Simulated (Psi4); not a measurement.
C2F2N (SMILES N#C[C](F)F), doublet (typed; the unrestricted solution is spin-contaminated), at a GFN2-xTB geometry. Base run: CCSD(T)/def2-SVP (Psi4).

Input for Psi4:
```
memory 2 GB

molecule {
0 2
C     0.00264829   -0.06828774   -0.33519194
C    -0.00792577    0.20437077    1.00315867
F     1.10369101   -0.18963354   -1.05085347
F    -1.08703009   -0.23997814   -1.05790539
N    -0.01689762    0.43571527    2.13871848
}

set {
  basis def2-svp
  reference uhf
  freeze_core true
}

energy('ccsd(t)')
print_variables()
```

Each row names what was changed in the base input (with any setting that the change needs).

```json
[
 {"change": "base", "ΔE vs base (mEh)": "0.000", "MP2 correlation (Eh)": "-0.72490", "CC correlation without the perturbative part (Eh)": "-0.75761", "basis functions": "70", "core-seconds (rough)": "100"},
 {"change": "method = ccsd", "ΔE vs base (mEh)": "22.524", "MP2 correlation (Eh)": "-0.72490", "CC correlation without the perturbative part (Eh)": "-0.75761", "basis functions": "70", "core-seconds (rough)": "80"},
 {"change": "method = mp2", "ΔE vs base (mEh)": "55.534", "MP2 correlation (Eh)": "-0.72486", "CC correlation without the perturbative part (Eh)": "-", "basis functions": "70", "core-seconds (rough)": "5"},
 {"change": "method = mp3", "ΔE vs base (mEh)": "46.024", "MP2 correlation (Eh)": "-0.72486", "CC correlation without the perturbative part (Eh)": "-", "basis functions": "70", "core-seconds (rough)": "9"}
]
```

Open shells are given as the SCF converged; they aren't shown to be the lowest states, and a large step between rows can be another state.
